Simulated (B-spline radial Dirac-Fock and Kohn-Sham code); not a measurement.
In the model described below, an M2 (3p1/2) vacancy in the Cm⁺ ion, [Rn] 5f7 7s2, lives for 0.043 fs, which corresponds to a natural width of 15.4 eV. Out of 1000 such holes, about 10 decay by emitting a photon, 870 by a Coster-Kronig transition that moves the hole within the M shell, and the rest by ordinary Auger emission. The strongest X-ray line is M2-N4 at 5022.5 eV, with 49 % of the radiative rate. The strongest electron group is M2-M4N7 near 1181 eV, with 28 % of the non-radiative rate. The Coster-Kronig yields by final subshell (the deeper hole where both stay in the shell) are M3 0.106, M4 0.654, M5 0.110. Independent-particle models tend to overestimate Coster-Kronig rates.

Input of the calculation (task.json; shells as n, l, electrons):

```json
{"items": [{
  "Z": 96,
  "q": 1,
  "cfg": [[1, 0, 2], [2, 0, 2], [2, 1, 6], [3, 0, 2], [3, 1, 6], [3, 2, 10], [4, 0, 2], [4, 1, 6], [4, 2, 10], [4, 3, 14], [5, 0, 2], [5, 1, 6], [5, 2, 10], [5, 3, 7], [6, 0, 2], [6, 1, 6], [7, 0, 2]],
  "A": 247,
  "rrms": 5.8153,
  "do": ["binding", "quiet", "decay"],
  "holes": ["K", "L1", "L2", "L3", "M1", "M2", "M3", "M4", "M5", "N1", "N2", "N3", "N4", "N5", "N6", "N7"]
}]}
```

Run with: `python xray_run.py task.json out`

These are calculated numbers from a radial finite-basis atomic code; the model is a relativistic independent-particle model: LDA orbitals of the hole state, radiative multipoles to third order, Auger rates from the Coulomb interaction with a continuum orbital, Dirac-Fock energies.
